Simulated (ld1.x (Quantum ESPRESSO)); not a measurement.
Cutoff test, Ir, ultrasoft

ld1.x (Quantum ESPRESSO) 7.5 input, shortened:

```
&input
   title='Ir', zed=77., rel=1, dft='PBE', iswitch=3,
   config='[Xe] 4f14 5d7 6s2 6p0'
 /
 &inputp
   pseudotype=3, tm=.true., lloc=-1, rcloc=1.45,
   nlcc=.false.,
   which_augfun='PSQ', rmatch_augfun_nc=.true.
 /
6
6S  1  0   2.00   0.00  1.70  2.30  0.0
6S  1  0   0.00   1.75  1.70  2.30  0.0
6P  2  1   0.00   0.00  2.95  3.75  0.0
6P  2  1   0.00   0.35  2.95  3.75  0.0
5D  3  2   7.00   0.00  1.35  1.55  0.0
5D  3  2   0.00   1.35  1.35  1.55  0.0
 &test
   configts(1)='5d7 6s2 6p0'
 /
```

The pseudo-atom Hamiltonian at the reference potential is diagonalised in spherical Bessel functions j_l(qr) that vanish at 20 bohr, with q² up to the cutoff. All-electron valence levels (Ry): 6s -0.4653, 6p -0.0894, 5d -0.5253.

Question: How do the lowest levels (Ry) of each channel move with the cutoff, and are there ghosts?

Answer:

```json
{"cutoff (Ry)": "8", "s #1": "-3.0431", "s #2": "-0.4648", "s #3": "0.0053", "p #1": "-0.0894", "p #2": "0.0528", "p #3": "0.1710", "d #1": "-0.0024", "f #1": "0.1137", "f #2": "0.2383", "Σ f·Δε (mRy)": "3662.1"}
{"cutoff (Ry)": "12", "s #1": "-7.6872", "s #2": "-0.4651", "s #3": "0.0053", "p #1": "-0.6811", "p #2": "-0.0894", "p #3": "0.0528", "d #1": "-0.1465", "f #1": "0.1137", "f #2": "0.2382", "Σ f·Δε (mRy)": "2652.6"}
{"cutoff (Ry)": "21", "s #1": "-12.0141", "s #2": "-0.4653", "s #3": "0.0053", "p #1": "-11.2535", "p #2": "-0.0894", "p #3": "0.0528", "d #1": "-0.4150", "f #1": "0.1137", "f #2": "0.2382", "Σ f·Δε (mRy)": "773.0"}
{"cutoff (Ry)": "30", "s #1": "-12.9411", "s #2": "-0.4653", "s #3": "0.0053", "p #1": "-15.1300", "p #2": "-0.0894", "p #3": "0.0528", "d #1": "-0.5010", "f #1": "0.1137", "f #2": "0.2382", "Σ f·Δε (mRy)": "170.9"}
{"cutoff (Ry)": "40", "s #1": "-13.2610", "s #2": "-0.4653", "s #3": "0.0053", "p #1": "-15.8461", "p #2": "-0.0894", "p #3": "0.0528", "d #1": "-0.5238", "f #1": "0.1137", "f #2": "0.2382", "Σ f·Δε (mRy)": "11.4"}
{"cutoff (Ry)": "50", "s #1": "-13.3263", "s #2": "-0.4653", "s #3": "0.0053", "p #1": "-16.0481", "p #2": "-0.0894", "p #3": "0.0528", "d #1": "-0.5250", "f #1": "0.1137", "f #2": "0.2382", "Σ f·Δε (mRy)": "2.4"}
{"cutoff (Ry)": "70", "s #1": "-13.3447", "s #2": "-0.4653", "s #3": "0.0053", "p #1": "-16.0883", "p #2": "-0.0894", "p #3": "0.0528", "d #1": "-0.5252", "f #1": "0.1137", "f #2": "0.2382", "Σ f·Δε (mRy)": "1.0"}
{"cutoff (Ry)": "90", "s #1": "-13.3458", "s #2": "-0.4653", "s #3": "0.0053", "p #1": "-16.0915", "p #2": "-0.0894", "p #3": "0.0528", "d #1": "-0.5253", "f #1": "0.1137", "f #2": "0.2382", "Σ f·Δε (mRy)": "0.3"}
{"cutoff (Ry)": "400", "s #1": "-13.3459", "s #2": "-0.4653", "s #3": "0.0053", "p #1": "-16.0922", "p #2": "-0.0894", "p #3": "0.0528", "d #1": "-0.5254", "f #1": "0.1137", "f #2": "0.2382", "Σ f·Δε (mRy)": "0.0"}
```

Result: ghost states, extra bound levels that the all-electron valence spectrum of the same l lacks: p at -218.9 eV, s at -181.6 eV (a true bound ghost makes a file unfit for plane-wave use); 10 mRy is reached at 45 Ry and 1 mRy at 70 Ry.

Time and hardware: the run behind this needed 2.1 s (wall time) on one thread (processor not recorded).
